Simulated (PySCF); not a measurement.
Input for PySCF:
```python
from pyscf import gto, scf, dft

mol = gto.Mole()
mol.atom = '''
    Si   -0.00498940   -0.22294650   -0.21586766
    Cl    2.17084122   -0.04892192    0.18430714
    Cl   -2.17086610    0.18561930    0.04242559
    H     0.01953520    0.85956253    0.82312830
    H     0.05073932   -0.06216708   -1.65543747
'''
mol.basis = '3-21g'
mol.spin = 4
mol.verbose = 4
mol.build()

mf = dft.UKS(mol)
mf.xc = 'm062x'
mf.kernel()
```

Problem. Give the dipole moment at the level PySCF with M062X/3-21G.

Solution. 1.13 D

Problem. What is the computed nuclear repulsion energy (M062X/3-21G)?

Solution. 172.7489 Eh

Problem. What is the computed total energy (M062X/3-21G)?

Solution. -1204.6367 Eh

Problem. Give the <S^2> at the level M062X/3-21G.

Solution. 6.009

Problem. Predict the Mulliken (on the basis functions themselves) charges in atom order from M062X/3-21G.

Solution. Si1 -0.09, Cl2 0.00, Cl3 0.00, H4 0.02, H5 0.08

Problem. What is the computed HOMO energy (M062X/3-21G)?

Solution. -1.98 eV

These values belong to a quintet (`mol.spin = 4`) of dichlorosilane at the fixed geometry given, not to the molecule's ground state, which is a singlet. The geometry is also far from the singlet's near-tetrahedral equilibrium: the Cl–Si–Cl angle is opened widely towards a straight line. The SCF solution isn't shown to be the lowest quintet either.

Problem. Roughly what does it cost on one core?

Solution. roughly 15 core-seconds.
